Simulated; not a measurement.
Results of a calculation; reference values are marked as such.
The curium ion Cm49+, configuration [Kr] 4d10 4f1.

Level of theory: scalar-relativistic Kohn-Sham, BLYP, spin-polarised, spherical densities, finite nucleus; open shells are filled with parallel spins first (spin-orbit coupling, left out, can overturn this in heavy ions); Fermi nuclear charge, rms radius 5.8153 fm (a radial shooting solver on a logarithmic mesh with Libxc functionals).

Energy parts (Ry):
part                        energy
total                  -59178.2180
kinetic                 71420.4166
electron-nucleus      -142675.4174
Hartree                 12905.5600
exchange-correlation     -828.7772

Orbitals (lengths in bohr, moments of r in powers of bohr):
| orbital | occ. | eigenvalue (Ry) | <r> |
|---|---|---|---|
| 1s down | 1 | -9631.143 | 0.01280 |
| 1s up | 1 | -9631.143 | 0.01280 |
| 2s up | 1 | -1969.550 | 0.05371 |
| 2s down | 1 | -1969.544 | 0.05371 |
| 2p up | 3 | -1642.931 | 0.05064 |
| 2p down | 3 | -1642.925 | 0.05064 |
| 3s up | 1 | -629.2863 | 0.1379 |
| 3s down | 1 | -629.1388 | 0.1379 |
| 3p up | 3 | -539.0548 | 0.1427 |
| 3p down | 3 | -538.8964 | 0.1426 |
| 3d up | 5 | -466.7044 | 0.1298 |
| 3d down | 5 | -466.5818 | 0.1298 |
| 4s up | 1 | -273.1585 | 0.2829 |
| 4s down | 1 | -272.9579 | 0.2830 |
| 4p up | 3 | -241.2276 | 0.3002 |
| 4p down | 3 | -241.0451 | 0.3003 |
| 4d up | 5 | -212.7696 | 0.3009 |
| 4d down | 5 | -212.5857 | 0.3010 |
| 4f up | 1 | -186.8399 | 0.2777 |
| 4f down | 0 | -186.6134 | 0.2778 |

The highest occupied level is 4f up at -2542.1 eV. For comparison, the ionisation energy in NIST's Atomic Spectra Database is 2580 eV (theoretical). In exact Kohn-Sham theory the highest level is minus the ionisation energy, but local and semilocal functionals leave it too shallow, through self-interaction and a potential that decays too fast; potentials with the right tail come closer. The electron density at the nucleus is 9.644e+06 e/bohr^3 (large components only). Summed over all electrons, <r^2> = 2.324 bohr^2, which gives a Langevin (diamagnetic) susceptibility term of -1.84 x 10^-6 cm^3/mol. The density falls to 0.001 e/bohr^3 at r = 0.87 bohr. The spin density at the nucleus is -27.00 e/bohr^3 (1s 0.07, 2s -7.16, 3s -67.41, 4s 47.50).

Timing: the calculation behind this needed 0.24 s of wall time on one thread (processor not recorded).
